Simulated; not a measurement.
Values are calculated unless marked as measured or tabulated.
Problem. Numerical settings for the plutonium ion Pu+, [Rn] 5f6 7s1. Code: a radial shooting solver on a logarithmic mesh with Libxc functionals. Model: Dirac Kohn-Sham, PBE, spin-unpolarised, spherical densities, finite nucleus; open shells fill j = l - 1/2 first; Fermi nuclear charge, rms radius 5.8948 fm. The defaults (mesh step 0.008 in ln r, mesh end at 40 bohr or more with all orbitals vanishing there, Anderson mixing 0.5 over 9 steps, residual threshold near 1e-9 with the energy settled to 1e-9 hartree or 1e-11 of itself, here a cap of 76 iterations) give E = -29669.549 hartree and 5f5/2 at -8.212 eV in 14 iterations. Run on one thread of a shared host, so times are rough (Arm Neoverse V2): 0.18 s of CPU time, 0.18 s wall, 14 iterations on 2398 mesh points. One setting is changed at a time: mesh step in ln r 0.005; mesh step in ln r 0.12; mesh step in ln r 0.05; residual threshold 0.01; residual threshold 0.1; mixing 1.5; linear mixing, mixing 0.05; linear mixing, mixing 0.8; mixing history 20; iteration cap 5. Which runs fail to converge, and which converge to a wrong energy?

Solution. Not converged within the cap: mesh step in ln r 0.12; linear mixing, mixing 0.05; linear mixing, mixing 0.8; iteration cap 5. No run marked as converged misses the energy by more than 1 mhartree.
